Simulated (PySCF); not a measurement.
[Hf(Cp)]3+ at several levels of theory

Computed with PySCF 2.14.0 (density fitting, no spin-orbit coupling) at the geometry relaxed with PBE0:

```xyz
11
[Hf(Cp)]3+ (singlet)
Hf    0.0000    0.0000   -0.5850
C     1.2197    0.0000    1.4610
C     0.3769    1.1600    1.4610
C    -0.9868    0.7169    1.4610
C    -0.9868   -0.7169    1.4610
C     0.3769   -1.1600    1.4610
H     2.3250    0.0000    1.4733
H     0.7185    2.2112    1.4733
H    -1.8810    1.3666    1.4733
H    -1.8810   -1.3666    1.4733
H     0.7185   -2.2112    1.4733
```

```tsv
level	basis	state	HOMO (eV)	gap (eV)	charge on Hf1 (e)	dipole about the centre of mass (D)	largest force component (eV/Å)
PBE0	Hf def2-SVP with ECP60, C def2-SVP, H def2-SVP	singlet	-24.27	4.13	1.89	1.86	0.01
revPBE	the same	singlet	-23.25	2.11	1.82	2.28	0.57
B3LYP	the same	singlet	-24.02	3.58	1.84	2.08	0.68
```

Charges are Mulliken's, which hang on the basis. The relaxation used the grid (50, 194), these runs (75, 302) or, all-electron (x2c bases, spin-free X2C Hamiltonian), (99, 590).

(1) What does PBE0 with Hf def2-TZVP with ECP60, C def2-TZVP, H def2-TZVP give here?

## Answers

(1) state singlet, HOMO (eV) -24.09, gap (eV) 4.12, charge on Hf1 (e) 1.81, dipole about the centre of mass (D) 2.04, largest force component (eV/Å) 0.36. Time: 57 s on 2 threads of Arm Neoverse V1, on a shared host, from free ions and atoms.
